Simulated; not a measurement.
Program: an electronic-structure code.

Input:

```yaml
crystal:
  periodic: [false, false, false]
  atoms:
    - { symbol: Ge, position_ang: [0.04844, -0.352483, 0.185814] }
    - { symbol: H, position_ang: [0.276579, -0.641085, 1.68223] }
    - { symbol: H, position_ang: [1.261363, -0.136345, -0.736176] }
    - { symbol: O, position_ang: [-1.052201, 1.124077, 0.207641] }
    - { symbol: H, position_ang: [-1.337839, 1.356174, -0.697225] }
    - { symbol: O, position_ang: [-0.85683, -1.667705, -0.634168] }
    - { symbol: H, position_ang: [-1.595884, -1.985911, -0.082837] }
    - { symbol: F, position_ang: [1.002682, 2.196504, 1.18555] }
    - { symbol: H, position_ang: [0.10899, 2.063476, 0.847071] }
basis:
  gaussian: { orbitals: def2-SVP }
hamiltonian:
  xc: pbe
neb:
  order_check: false
  images: 9
  f_tol: 0.03
  max_iterations: 8
  initial_path: linear
  final_atoms:
    - { symbol: Ge, position_ang: [0.13219921, 0.41493177, -0.68637563] }
    - { symbol: H, position_ang: [-0.17245041, -0.31432719, 3.22613324] }
    - { symbol: H, position_ang: [1.09271449, 0.22975858, -1.8745249] }
    - { symbol: O, position_ang: [-1.21384178, 1.55846812, -0.92859229] }
    - { symbol: H, position_ang: [-1.84975535, 1.21024016, -1.58206519] }
    - { symbol: O, position_ang: [-0.4191017, -1.20066993, -0.18714774] }
    - { symbol: H, position_ang: [-0.87486742, -1.15671457, 0.67610851] }
    - { symbol: F, position_ang: [0.97927697, 1.15452606, 0.65969026] }
    - { symbol: H, position_ang: [0.18112599, 0.06048902, 2.65467374] }
  optimiser: cg
```

Launched with:

```bash
$ dft run input.yaml --threads 2 --pin off --max-ram 3072MiB --backend cpu --events-out ev --progress --plain --runs-dir out
```

**Question.** What happens when this is run?

**Answer.** The input was rejected before any iteration.

```
Error: YAML parse error: error: line 33 column 14: unknown variant `cg`, expected one of quadratic_models, fire, lbfgs
  --> <input>:33:14
   |
31 |     - { symbol: F, position_ang: [0.97927697, 1.15452606, 0.65969026] }
32 |     - { symbol: H, position_ang: [0.18112599, 0.06048902, 2.65467374] }
33 |   optimiser: cg
   |              ^ unknown variant `cg`, expected one of quadratic_models, fire, lbfgs
```

Cost: the PBE/def2-SVP path search behind this (9 atoms in its input) lasted 0.02 s of wall time on 2 threads of Arm Neoverse V2. The host was shared with other jobs. The program was a development build.
